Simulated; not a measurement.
Abridged output of a molecular run:

```
Functional definition: HF
1286 factors; integrals over basis functions are off by at most 8.9e-4 eV
mean field evaluation 1: about -13176.7853 eV, gradient 4.0e1 eV
mean field evaluation 2: about -13176.9717 eV, gradient 4.1e1 eV
mean field evaluation 4: about -13180.3446 eV, gradient 3.4e0 eV
mean field evaluation 8: about -13180.3913 eV, gradient 1.6e-1 eV
mean field -13180.39134263 eV, -484.3704478516 hartree, gradient 1.6e-6 eV, S^2 0.000000; 0 other end points of the search recorded, 0 dependent functions left out
8 core orbitals not correlated: weight in the atoms' cores, before any rotation towards them, 1.000 or more for the frozen orbitals, at most 0.000 for the correlated occupied ones
reference -13180.39134263 eV, -484.3704478516 hartree; 13, 13 occupied and 198, 198 virtual orbitals, 1286 factors
second order -20.78094204 eV of doubles, -0.00000000 eV of singles
cycle   1  -21.15379068 eV  change   -3.7e-1 eV  update   9.1e-2
cycle   2  -21.62637656 eV  change   -4.7e-1 eV  update   2.6e-2
cycle   3  -21.72992705 eV  change   -1.0e-1 eV  update   1.3e-2
cycle   4  -21.72059158 eV  change    9.3e-3 eV  update   3.0e-3
cycle   5  -21.71974718 eV  change    8.4e-4 eV  update   1.4e-3
cycle   6  -21.72034543 eV  change   -6.0e-4 eV  update   4.5e-4
cycle   7  -21.72009949 eV  change    2.5e-4 eV  update   1.5e-4
cycle   8  -21.72004461 eV  change    5.5e-5 eV  update   4.9e-5
cycle   9  -21.72006068 eV  change   -1.6e-5 eV  update   1.6e-5
perturbative correction -0.71865434 eV, -0.0264100599 hartree
Total energy: -13202.83005766 eV, -485.1950554192 hartree
```

Its atoms:

```xyz
10

C     1.0772    0.7641    0.4889
N     0.0602   -0.2645    0.5632
Si   -0.9948   -0.6962   -0.6885
F    -2.2018    0.3339   -0.9367
H     1.3266    0.9537   -0.5577
H     1.9965    0.4474    0.9897
H     0.7557    1.7150    0.9283
H    -0.1617   -0.5526    1.5028
H    -1.6230   -1.9877   -0.3306
H    -0.2349   -0.7130   -1.9594
```

**Question.** Which basis set was used?
A. cc-pV(Q+d)Z
B. cc-pV(D+d)Z
C. def2-SVPD
D. def2-TZVPP

**Answer.** D. It gives 219 functions.

**Question.** Write the keys of the input that set method, charge and spin (a neutral closed shell needs none for the last two).

**Answer.** 
```yaml
correlation: {method: ccsd_t}
```

Wall-clock time of a run on this molecule (10 atoms): CCSD(T)/def2-TZVPP single point, 4.5 s. It ran on one NVIDIA H100 GPU, with 2 threads of AMD EPYC 7R13. The host and GPU were shared, and the program was a development build.
